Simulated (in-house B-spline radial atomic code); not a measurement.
Ac⁺: [Rn] 7s2

Computed with a radial B-spline atomic code at the basis-set limit: Dirac-Kohn-Sham BHandHLYP, spherical fractional occupations, Fermi nucleus of rms radius 5.66974 fm.

Effective charges: Z_r = [3n² - l(l+1)]/(2<r>) from the radius, Z_e = n√(-2ε) from the energy, and Slater's rules. Values are occupation-weighted means over j. An effective charge above Z reflects the relativistic contraction of the inner shells.

```csv
shell,electrons,ε (eV),<r> (bohr),Z_r,Z_e,Slater
1s,2,-107150,0.01433,104.65,88.74,88.70
2s,2,-19858,0.05944,100.94,76.41,84.85
2p,6,-16953,0.05489,91.09,70.60,84.85
3s,2,-4997.1,0.1545,87.35,57.49,77.75
3p,6,-4163.8,0.1573,79.47,52.48,77.75
3d,10,-3284,0.1443,72.78,46.61,67.85
4s,2,-1268.9,0.3375,71.12,38.63,61.25
4p,6,-990.14,0.36,63.90,34.12,61.25
4d,10,-661.82,0.3769,55.71,27.90,49.85
4f,14,-323.7,0.3789,47.51,19.51,38.45
5s,2,-284.83,0.7171,52.30,22.88,31.35
5p,6,-198.11,0.8023,45.50,19.08,31.35
5d,10,-93.627,0.9625,35.84,13.12,17.85
6s,2,-52.762,1.608,33.59,11.82,11.25
6p,6,-30.592,1.95,27.17,9.00,11.25
7s,2,-10.231,3.996,18.39,6.07,3.85
```

The least bound orbital is 7s1/2 at -10.23 eV, and it is also the most diffuse (<r> = 3.996 bohr).

Spin-orbit splittings of the orbital energies (j = l + 1/2 above j = l - 1/2 when positive): 2p 3252 eV, 3p 746.7 eV, 3d 153.4 eV, 4p 192.6 eV, 4d 35.84 eV, 4f 8.975 eV, 5p 43.19 eV, 5d 6.331 eV, 6p 7.235 eV.

For the 1s electron the small component carries 11.8 % of the norm, the zero-frequency Breit interaction raises the level by 455.3 eV, self-energy by 306.6 eV, and vacuum polarisation lowers it by 72.91 eV.

The density falls to 0.001 bohr⁻³ at 5.18 bohr; Σ<r²> = 88.788 bohr² gives, by the non-relativistic formula and without the paramagnetism of open shells, a Langevin diamagnetic susceptibility of -70.32×10⁻⁶ cm³/mol.

Timing: the calculation behind this took 5.5 s of wall time on one thread (processor not recorded).
